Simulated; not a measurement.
Stepwise reaction of `COB(S)S` with ammonia, as a gas-phase model of exchange steps in deposition or etching. ΔE in kJ/mol; ΔG adds harmonic PBE0-D4 terms to CCSD(T)/CBS, at 1 bar.

Gas-phase electronic energies from the program, PBE0-D4/def2-TZVP geometries. CCSD(T)/CBS adds triple-zeta CCSD(T) − MP2 to the extrapolated MP2 energy (def2 sets, frozen cores). This one scheme is used for every species. Functionals use def2-TZVPP. B3LYP here is the variant with VWN-RPA as its local correlation; programs differ in this. Each species was taken in one conformer, which may not be the lowest.

| step | reaction | PBE-D4 | B3LYP-D4 | ωB97M-V | CCSD(T)/CBS | ΔG(500 K) |
| --- | --- | --- | --- | --- | --- | --- |
| 1 | `COB(S)S` + NH₃ → `COB(N)S` + H₂S | -22.2 | -30.7 | -31.3 | -26.4 | -36.9 |
| 2 | `COB(N)S` + NH₃ → `COB(N)N` + H₂S | -13.9 | -23.1 | -24.2 | -21.1 | -30.7 |

Q: By hand: ΔE of the 2 steps together at CCSD(T)/CBS.

A: (-26.4) + (-21.1) = -47.5 kJ/mol, or -23.8 kJ/mol a step.

In ΔE each step is higher than the one before. All are downhill at CCSD(T)/CBS. ΔG lies between -36.9 and -30.7 kJ/mol a step. PBE-D4 differs from CCSD(T)/CBS by 4.2 to 7.2 kJ/mol a step. Only this route is followed, and other bonds may react first. Isolated molecules leave out the surface, adducts and barriers. Largest T1 diagnostic: 0.013.

Wall-clock times of runs on species here (3 to 12 atoms): PBE-D4/def2-TZVPP single point (5 runs), 0.2 to 2.5 s each; PBE0-D4/def2-TZVP vibrational analysis (5 runs), 2.9 s to 2.3 min each. They ran on 2 to 4 threads of various AMD EPYC, Arm Neoverse and Intel Xeon processors (where recorded). Some hosts were shared with other jobs. The program was a development build.
